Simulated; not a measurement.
Species: neutral astatine. Configuration: [Hg] 6p5 (the NIST ground configuration). Method: scalar-relativistic Kohn-Sham, SCAN, spin-unpolarised, spherical densities, finite nucleus; meta-GGA in the generalised Kohn-Sham scheme; Fermi nuclear charge, rms radius 5.5391 fm; computed with a radial shooting solver on a logarithmic mesh with Libxc functionals.

Unscreened Slater integrals over Kohn-Sham orbitals (eV).

integral,value
"F0(6p,6p)",9.4070
"F2(6p,6p)",5.0243
"F0(6p,6s)",10.563
"G1(6p,6s)",6.3710
"F0(6p,5d)",11.762
"F2(6p,5d)",3.5209
"G1(6p,5d)",1.2023
"G3(6p,5d)",1.0527
"F0(6p,5p)",12.025
"F2(6p,5p)",2.7587
"G0(6p,5p)",0.44756
"G2(6p,5p)",0.60775
"F0(6s,6s)",12.442
"F0(6s,5d)",14.846
"G2(6s,5d)",2.7929
"F0(6s,5p)",15.370
"G1(6s,5p)",1.1756
"F0(5d,5d)",21.864
"F2(5d,5d)",11.498
"F4(5d,5d)",7.7327
"F0(5d,5p)",24.093
"F2(5d,5p)",12.361
"G1(5d,5p)",15.211
"G3(5d,5p)",9.5179
"F0(5p,5p)",27.312
"F2(5p,5p)",14.766

Derived for the open shells (J is the average intra-shell exchange parameter used in DFT+U). 6p: J = F2/5 = 1.005 eV.

Time and hardware: the calculation behind this took 0.17 s (wall time) on one thread (processor not recorded).
